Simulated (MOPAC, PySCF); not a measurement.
C₃H₃NO, SMILES `[C-]#[N+]C(C)=O`, neutral singlet in the gas phase. 

Cartesian coordinates (Å):
SMILES: [C-]#[N+]C(C)=O
```xyz
8

C      2.3316     0.1133     1.1737
N      1.4145     0.2664     0.4403
C      0.3070     0.4457    -0.4393
C     -0.8972    -0.3492    -0.0309
O      0.4024     1.1769    -1.3929
H     -1.7109    -0.1756    -0.7420
H     -0.6412    -1.4184     0.0068
H     -1.2062    -0.0589     0.9843
```
Charge 0, spin multiplicity 1.

All levels are single points at this geometry (PBE-D3(BJ)/def2-TZVP); Pople sets use spherical d functions. Orbital energies aren't observables, and empty levels follow the basis.

```csv
level,HOMO (eV),LUMO (eV),gap (eV),dipole (D),"vertical IE, Delta-SCF (eV)"
PBE-D3(BJ)/def2-TZVP in PySCF,-7.17,-3.29,3.88,3.40,–
B3LYP/3-21G in PySCF,-8.03,-1.87,6.16,3.15,–
B3LYP/6-311+G** in PySCF,-8.65,-2.53,6.12,3.46,–
B3LYP/6-31G* in PySCF,-8.19,-2.04,6.15,3.19,10.86
BP86/6-31G* in PySCF,-6.88,-2.99,3.89,3.20,–
M06-2X/6-31G* in PySCF,-10.10,-0.77,9.33,3.19,–
PBE/6-31G* in PySCF,-6.75,-2.89,3.86,3.20,–
SVWN5/6-31G* in PySCF,-6.87,-3.12,3.75,3.28,10.52
HF/3-21G in PySCF,-12.72,2.59,15.31,3.28,–
HF/6-31G* in PySCF,-12.87,2.47,15.34,3.30,–
HF/STO-3G in PySCF,-10.25,6.04,16.29,2.53,–
AM1 in MOPAC,-11.60,-0.03,11.57,2.98,–
PM6 in MOPAC,-11.10,-0.30,10.80,3.21,–
```
